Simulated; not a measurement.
Results of a calculation; reference values are marked as such.
Polarisability of the radium ion Ra3+, [Hg] 6p5, at imaginary frequency. Code: a radial shooting solver on a logarithmic mesh with Libxc functionals. Model: scalar-relativistic Kohn-Sham, LB94 model potential, spin-polarised, spherical densities, finite nucleus; open shells are filled with parallel spins first (spin-orbit coupling, left out, can overturn this in heavy ions); Fermi nuclear charge, rms radius 5.7211 fm. Response by self-consistent Sternheimer equations with the Hartree and adiabatic LDA kernel, the relativistic mass of each level held fixed and spin-orbit coupling left out.

w (hartree),alpha1(iw) (bohr^3)
0.00266,10.40
0.0143,10.40
0.0360,10.38
0.0697,10.33
0.118,10.22
0.186,9.960
0.280,9.459
0.413,8.577
0.605,7.218
0.892,5.470
1.35,3.670
2.12,2.177
3.59,1.111
6.94,0.4297
17.5,0.1018

Static values: alpha1 = 10.40 bohr^3 (1.541 angstrom^3; uncoupled 17.38). C6 = 80.44, triple-dipole C9 = 594.0 atomic units. One-pole (London) frequency 4 C6 / (3 alpha1^2) = 0.992 hartree, against 1.668 for minus the highest occupied eigenvalue.

Run time: the run behind this took 2.6 s of wall time on one thread (processor not recorded).
